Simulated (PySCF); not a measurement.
Al2(mu-H)2(Br)4 (Al2Br4H2), SMILES [Br][AlH][Br].[Br][AlH][Br] (of the two monomers; the molecule is their bridged dimer), neutral, multiplicity 1. Atoms are numbered in the order given.

```xyz
8

Al     0.0000     0.0000     1.2926
Al     0.0000     0.0000    -1.2926
H     -1.1761     0.0000     0.0000
Br     0.0000     2.0006     2.3251
Br     0.0000    -2.0006     2.3251
H      1.1761     0.0000     0.0000
Br     0.0000     2.0006    -2.3251
Br     0.0000    -2.0006    -2.3251
```

Geometry optimised at PBE-D3(BJ)/def2-SVP. The isomer is the one that the SMILES or the coordinates give; other isomers of the formula were not compared.

Method: ωB97X/def2-TZVP run with PySCF.

Atomic charges (e):

```json
[
 {"atom": "Al1", "meta-Löwdin": "(withheld)", "Mulliken": "0.40", "IAO": "0.76"},
 {"atom": "Al2", "meta-Löwdin": "(withheld)", "Mulliken": "0.40", "IAO": "0.76"},
 {"atom": "H3", "meta-Löwdin": "(withheld)", "Mulliken": "-0.07", "IAO": "-0.23"},
 {"atom": "Br4", "meta-Löwdin": "(withheld)", "Mulliken": "-0.17", "IAO": "-0.27"},
 {"atom": "Br5", "meta-Löwdin": "(withheld)", "Mulliken": "-0.17", "IAO": "-0.27"},
 {"atom": "H6", "meta-Löwdin": "(withheld)", "Mulliken": "-0.07", "IAO": "-0.23"},
 {"atom": "Br7", "meta-Löwdin": "(withheld)", "Mulliken": "-0.17", "IAO": "-0.27"},
 {"atom": "Br8", "meta-Löwdin": "(withheld)", "Mulliken": "-0.17", "IAO": "-0.27"}
]
```

Problem. Some entries are withheld; supply them. (The exact figures need the calculation; the answer reports its results.)

Solution. 
- Al1, meta-Löwdin: 0.70
- Al2, meta-Löwdin: 0.70
- H3, meta-Löwdin: -0.15
- Br4, meta-Löwdin: -0.28
- Br5, meta-Löwdin: -0.28
- H6, meta-Löwdin: -0.15
- Br7, meta-Löwdin: -0.28
- Br8, meta-Löwdin: -0.28
